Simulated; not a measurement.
Values are calculated unless marked as measured or tabulated.
Numerical settings for the dubnium ion Db3+, [Rn] 5f14 6d2. Level of theory: scalar-relativistic Kohn-Sham, PBE, spin-polarised, spherical densities, finite nucleus; open shells are filled with parallel spins first (spin-orbit coupling, left out, can overturn this in heavy ions); Fermi nuclear charge, rms radius 5.96 fm (estimated from 0.836 A^(1/3) + 0.57 fm) (a radial shooting solver on a logarithmic mesh with Libxc functionals). The defaults (mesh step 0.008 in ln r, mesh end at 40 bohr or more with all orbitals vanishing there, Anderson mixing 0.5 over 9 steps, residual threshold near 1e-9 with the energy settled to 1e-9 hartree or 1e-11 of itself, here a cap of 50 iterations) give E = -39446.486 hartree and 6d at -28.006 eV in 16 iterations. Run on one thread of a shared host, so times are rough (Arm Neoverse V2): 0.35 s of CPU time, 0.35 s wall, 16 iterations on 2259 mesh points. Changes against that run (0 stands for a change within the tolerance of the run):

| setting | iterations | converged | E (mhartree) | e(6d) (meV) | CPU (s) |
|---|---|---|---|---|---|
| mesh step in ln r 0.005 | 16 | yes | 0 | 0 | 0.54 |
| mesh step in ln r 0.012 | 16 | yes | 0 | 0 | 0.24 |
| mesh step in ln r 0.05 | 16 | yes | +0.657 | -0.0106 | 0.07 |
| mesh end (bohr) 8 | 16 | yes | +0.014 | +0.888 | 0.34 |
| mesh end (bohr) 5 | 15 | yes | +10.1 | +326 | 0.32 |
| residual threshold 0.001 | 11 | yes | 0 | +0.345 | 0.28 |
| residual threshold 0.1 | 11 | yes | 0 | +0.345 | 0.28 |
| mixing 0.2 | 18 | yes | 0 | 0 | 0.39 |
| linear mixing, mixing 1 | 50 | no | +4.87e+05 | +1.84e+04 | 2.5 |
| linear mixing, mixing 0.05 | 50 | no | -440 | -1.11e+03 | 1.2 |
| mixing history 20 | 20 | yes | 0 | 0 | 0.41 |
| iteration cap 2 | 2 | no | +3.23e+03 | -2.35e+04 | 0.07 |

Settings that end as converged yet miss the energy by more than 1 mhartree: mesh end (bohr) 5 (+0.0101 hartree). A mesh that ends early acts as a hard wall.
